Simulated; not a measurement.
```yaml
crystal:
  periodic: [false, false, false]
  atoms:
    - {symbol: B, position_ang: [-0.207045, 1.574593, 1.381619]}
    - {symbol: C, position_ang: [-0.346097, 0.458327, 0.070495]}
    - {symbol: Se, position_ang: [0.395695, -0.672696, 2.107047]}
    - {symbol: O, position_ang: [0.670921, 0.374972, -1.021510]}
    - {symbol: C, position_ang: [0.624107, -0.937047, -1.909868]}
    - {symbol: H, position_ang: [-1.325058, 1.942814, 2.019000]}
    - {symbol: H, position_ang: [0.912028, 2.307463, 1.452255]}
    - {symbol: H, position_ang: [-1.392118, -0.129887, -0.173217]}
    - {symbol: H, position_ang: [-1.110273, -1.176502, 2.537511]}
    - {symbol: H, position_ang: [1.396757, -0.769311, -2.837594]}
    - {symbol: H, position_ang: [0.974131, -1.905398, -1.243904]}
    - {symbol: H, position_ang: [-0.506807, -1.129040, -2.343756]}
basis:
  gaussian: {orbitals: LANL2DZ, point_charges: [{charge: 1.00, position_ang: [4.143, 0.483, -0.965]}]}
magnetization: {spin_polarized: true, initial_magnetization: 0}
hamiltonian: {xc: {name: r2SCANh}}
scf: {lower_state_search: off}
```

```sh
$ dft run in.yaml --threads 4 --pin off --events-out ev --progress --plain --max-ram 10444MiB
```

Q: How does the program answer? (Best estimate.)

A: Computed: The program refused the input.
```
Error: <dir> can't be read: No such file or directory (os error 2)
```
